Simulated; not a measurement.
Program: an electronic-structure code.

Input:

```yaml
crystal:
  lattice:
    - [7.67918, 0.0, 0.0]
    - [0.0, 15.358359, 0.0]
    - [0.0, 0.0, 20.2555]
  atoms:
    - { symbol: H, position: [0.409392, 0.0, 0.0493693] }
    - { symbol: H, position: [0.090608, 0.0, 0.0493693] }
    - { symbol: H, position: [0.909392, 0.0, 0.0493693] }
    - { symbol: H, position: [0.590608, 0.0, 0.0493693] }
    - { symbol: H, position: [0.409392, 0.25, 0.0493693] }
    - { symbol: H, position: [0.090608, 0.25, 0.0493693] }
    - { symbol: H, position: [0.909392, 0.25, 0.0493693] }
    - { symbol: H, position: [0.590608, 0.25, 0.0493693] }
    - { symbol: H, position: [0.409392, 0.5, 0.0493693] }
    - { symbol: H, position: [0.090608, 0.5, 0.0493693] }
    - { symbol: H, position: [0.909392, 0.5, 0.0493693] }
    - { symbol: H, position: [0.590608, 0.5, 0.0493693] }
    - { symbol: H, position: [0.409392, 0.75, 0.0493693] }
    - { symbol: H, position: [0.090608, 0.75, 0.0493693] }
    - { symbol: H, position: [0.909392, 0.75, 0.0493693] }
    - { symbol: H, position: [0.590608, 0.75, 0.0493693] }
    - { symbol: Si, position: [0.25, 0.0, 0.0920984] }
    - { symbol: Si, position: [0.75, 0.0, 0.0920984] }
    - { symbol: Si, position: [0.25, 0.25, 0.0920984] }
    - { symbol: Si, position: [0.75, 0.25, 0.0920984] }
    - { symbol: Si, position: [0.25, 0.5, 0.0920984] }
    - { symbol: Si, position: [0.75, 0.5, 0.0920984] }
    - { symbol: Si, position: [0.25, 0.75, 0.0920984] }
    - { symbol: Si, position: [0.75, 0.75, 0.0920984] }
    - { symbol: Si, position: [0.25000019, 0.12522618, 0.15471469] }
    - { symbol: Si, position: [0.75000106, 0.1252422, 0.15476188] }
    - { symbol: Si, position: [0.24995108, 0.37470517, 0.16015994] }
    - { symbol: Si, position: [0.75004553, 0.37466702, 0.16022606] }
    - { symbol: Si, position: [0.24989735, 0.62520372, 0.15466315] }
    - { symbol: Si, position: [0.75002004, 0.62511923, 0.15471075] }
    - { symbol: Si, position: [0.24996672, 0.8746733, 0.15998264] }
    - { symbol: Si, position: [0.7500241, 0.87464828, 0.16001952] }
    - { symbol: Si, position: [7.794e-05, 0.12152868, 0.21815089] }
    - { symbol: Si, position: [0.49992398, 0.12152912, 0.21815085] }
    - { symbol: Si, position: [0.00016528, 0.37664675, 0.22820205] }
    - { symbol: Si, position: [0.49983419, 0.37658569, 0.22812515] }
    - { symbol: Si, position: [-1.914e-05, 0.62147364, 0.21788714] }
    - { symbol: Si, position: [0.49992687, 0.62147265, 0.21782962] }
    - { symbol: Si, position: [5.482e-05, 0.87636476, 0.22784509] }
    - { symbol: Si, position: [0.49993901, 0.87639906, 0.22780186] }
    - { symbol: Si, position: [0.00011143, 0.00497828, 0.29170043] }
    - { symbol: Si, position: [0.49988883, 0.00497853, 0.29169563] }
    - { symbol: Si, position: [0.00035261, 0.24559504, 0.28984725] }
    - { symbol: Si, position: [0.49966133, 0.24559707, 0.2898447] }
    - { symbol: Si, position: [0.00036195, 0.50565619, 0.29188097] }
    - { symbol: Si, position: [0.4995778, 0.50558632, 0.29172599] }
    - { symbol: Si, position: [5.416e-05, 0.74518219, 0.28890286] }
    - { symbol: Si, position: [0.49990871, 0.74520532, 0.288801] }
    - { symbol: Si, position: [0.24999993, 0.03243612, 0.35563966] }
    - { symbol: Si, position: [0.74999572, 0.03311816, 0.35521191] }
    - { symbol: Si, position: [0.25001109, 0.17318043, 0.32019356] }
    - { symbol: Si, position: [0.75000582, 0.17358762, 0.31972972] }
    - { symbol: Si, position: [0.25017791, 0.53288917, 0.35569995] }
    - { symbol: Si, position: [0.74973764, 0.53392159, 0.3555783] }
    - { symbol: Si, position: [0.25007905, 0.67510698, 0.3222834] }
    - { symbol: Si, position: [0.7498997, 0.67449187, 0.32002385] }
    - { symbol: Si, position: [0.23661722, 0.68152477, 0.5173587] }
    - { symbol: Cl, position: [0.25109172, 0.77886019, 0.44922089] }
    - { symbol: Cl, position: [0.01864581, 0.6123699, 0.50055946] }
    - { symbol: Cl, position: [0.45180025, 0.60766765, 0.50983811] }
    - { symbol: Cl, position: [0.22588286, 0.73654444, 0.60741772] }
basis:
  ecutwfc: 420.0
kpoints:
  mp_grid: { grid: [2, 1, 1] }
hamiltonian:
  xc: lda
  pseudopotentials: { kind: paw, paw: { folder: soft_1 } }
scf:
  occupations: { method: fermi_dirac, width: 0.05 }
  lower_state_search: "off"
  max_iter: 100
neb:
  images: 5
  f_tol: 0.05
  initial_path: idpp
  max_iterations: 8
  optimiser: lbfgs
  spring: { min: 2.0, max: 10.0 }
  constraints:
    - { sites: [0, 1, 2, 3, 4, 5, 6, 7, 8, 9, 10, 11, 12, 13, 14, 15, 16, 17, 18, 19, 20, 21, 22, 23] }
  final_atoms:
    - { symbol: Cl, position: [0.44643629, 0.51636925, 0.50602313] }
    - { symbol: Cl, position: [0.22753151, 0.35689233, 0.43441149] }
    - { symbol: Cl, position: [0.01512855, 0.52460857, 0.49686104] }
    - { symbol: Cl, position: [0.24943496, 0.74963061, 0.4426623] }
    - { symbol: Si, position: [0.23648425, 0.48960516, 0.44823154] }
    - { symbol: Si, position: [0.75009458, 0.71162666, 0.35861303] }
    - { symbol: Si, position: [0.24987297, 0.70872851, 0.34536737] }
    - { symbol: Si, position: [0.75073416, 0.56965894, 0.32540316] }
    - { symbol: Si, position: [0.25029888, 0.55294708, 0.34566457] }
    - { symbol: Si, position: [0.7501385, 0.17408875, 0.32029581] }
    - { symbol: Si, position: [0.25008664, 0.17307273, 0.32060254] }
    - { symbol: Si, position: [0.7500202, 0.0336275, 0.35525861] }
    - { symbol: Si, position: [0.25000522, 0.03245727, 0.35546061] }
    - { symbol: Si, position: [0.50934053, 0.74404778, 0.29055405] }
    - { symbol: Si, position: [-0.00940256, 0.74407025, 0.29044917] }
    - { symbol: Si, position: [0.49599539, 0.50504789, 0.28926733] }
    - { symbol: Si, position: [0.00519306, 0.50536067, 0.28864048] }
    - { symbol: Si, position: [0.49938822, 0.24538665, 0.29079721] }
    - { symbol: Si, position: [0.00082077, 0.24547593, 0.29087407] }
    - { symbol: Si, position: [0.50023731, 0.00512743, 0.2916272] }
    - { symbol: Si, position: [-0.00021835, 0.00515429, 0.29161898] }
    - { symbol: Si, position: [0.50113929, 0.87522134, 0.22909471] }
    - { symbol: Si, position: [-0.00118959, 0.87527618, 0.22907213] }
    - { symbol: Si, position: [0.49876286, 0.62655234, 0.21795186] }
    - { symbol: Si, position: [0.00101385, 0.62679479, 0.21762386] }
    - { symbol: Si, position: [0.49984002, 0.37457436, 0.22767031] }
    - { symbol: Si, position: [0.00034143, 0.37457842, 0.22759206] }
    - { symbol: Si, position: [0.50011742, 0.1220566, 0.21833604] }
    - { symbol: Si, position: [-0.00027547, 0.12213259, 0.21836738] }
    - { symbol: Si, position: [0.7499829, 0.8751179, 0.16037537] }
    - { symbol: Si, position: [0.24999573, 0.87450932, 0.16111341] }
    - { symbol: Si, position: [0.74976467, 0.6251661, 0.15479636] }
    - { symbol: Si, position: [0.25004134, 0.62472807, 0.15388396] }
    - { symbol: Si, position: [0.75005707, 0.37489029, 0.15986162] }
    - { symbol: Si, position: [0.25011111, 0.37476575, 0.15971] }
    - { symbol: Si, position: [0.74996467, 0.12528662, 0.15485856] }
    - { symbol: Si, position: [0.24989764, 0.12532865, 0.15493212] }
    - { symbol: Si, position: [0.74999997, 0.75000001, 0.09209844] }
    - { symbol: Si, position: [0.24999999, 0.75000001, 0.09209844] }
    - { symbol: Si, position: [0.74999997, 0.50000001, 0.09209844] }
    - { symbol: Si, position: [0.24999999, 0.50000001, 0.09209844] }
    - { symbol: Si, position: [0.74999997, 0.25, 0.09209844] }
    - { symbol: Si, position: [0.24999999, 0.25, 0.09209844] }
    - { symbol: Si, position: [0.74999997, 0.0, 0.09209844] }
    - { symbol: Si, position: [0.24999999, 0.0, 0.09209844] }
    - { symbol: H, position: [0.59060795, 0.75000001, 0.04936931] }
    - { symbol: H, position: [0.90939198, 0.75000001, 0.04936931] }
    - { symbol: H, position: [0.09060797, 0.75000001, 0.04936931] }
    - { symbol: H, position: [0.40939201, 0.75000001, 0.04936931] }
    - { symbol: H, position: [0.59060795, 0.50000001, 0.04936931] }
    - { symbol: H, position: [0.90939198, 0.50000001, 0.04936931] }
    - { symbol: H, position: [0.09060797, 0.50000001, 0.04936931] }
    - { symbol: H, position: [0.40939201, 0.50000001, 0.04936931] }
    - { symbol: H, position: [0.59060795, 0.25, 0.04936931] }
    - { symbol: H, position: [0.90939198, 0.25, 0.04936931] }
    - { symbol: H, position: [0.09060797, 0.25, 0.04936931] }
    - { symbol: H, position: [0.40939201, 0.25, 0.04936931] }
    - { symbol: H, position: [0.59060795, 0.0, 0.04936931] }
    - { symbol: H, position: [0.90939198, 0.0, 0.04936931] }
    - { symbol: H, position: [0.09060797, 0.0, 0.04936931] }
    - { symbol: H, position: [0.40939201, 0.0, 0.04936931] }
  order_check: true
```

Launched with:

```bash
$ dft run input.yaml --threads 4 --pin off --max-ram 10240MiB --backend cpu --events-out ev --progress --plain --runs-dir out
```

Problem. What does the program answer?

Solution. The program refused the input.

```
Error: 56 input errors — fix all and re-run
  1. invalid value for `neb.final_atoms`: atom 0 is Cl but atom 0 of crystal.atoms is H — the final endpoint must list the same atoms in the same order
  2. invalid value for `neb.final_atoms`: atom 1 is Cl but atom 1 of crystal.atoms is H — the final endpoint must list the same atoms in the same order
  3. invalid value for `neb.final_atoms`: atom 2 is Cl but atom 2 of crystal.atoms is H — the final endpoint must list the same atoms in the same order
  4. invalid value for `neb.final_atoms`: atom 3 is Cl but atom 3 of crystal.atoms is H — the final endpoint must list the same atoms in the same order
  5. invalid value for `neb.final_atoms`: atom 4 is Si but atom 4 of crystal.atoms is H — the final endpoint must list the same atoms in the same order
  6. invalid value for `neb.final_atoms`: atom 5 is Si but atom 5 of crystal.atoms is H — the final endpoint must list the same atoms in the same order
  7. invalid value for `neb.final_atoms`: atom 6 is Si but atom 6 of crystal.atoms is H — the final endpoint must list the same atoms in the same order
[...]
 54. invalid value for `neb.final_atoms`: atom 58 is H but atom 58 of crystal.atoms is Cl — the final endpoint must list the same atoms in the same order
 55. invalid value for `neb.final_atoms`: atom 59 is H but atom 59 of crystal.atoms is Cl — the final endpoint must list the same atoms in the same order
 56. invalid value for `neb.final_atoms`: atom 60 is H but atom 60 of crystal.atoms is Cl — the final endpoint must list the same atoms in the same order
```

Cost: the LDA path search behind this (61 atoms in its input) lasted 0.02 s of wall time on 4 threads of Arm Neoverse V2. The host was shared with other jobs. The program was a development build.
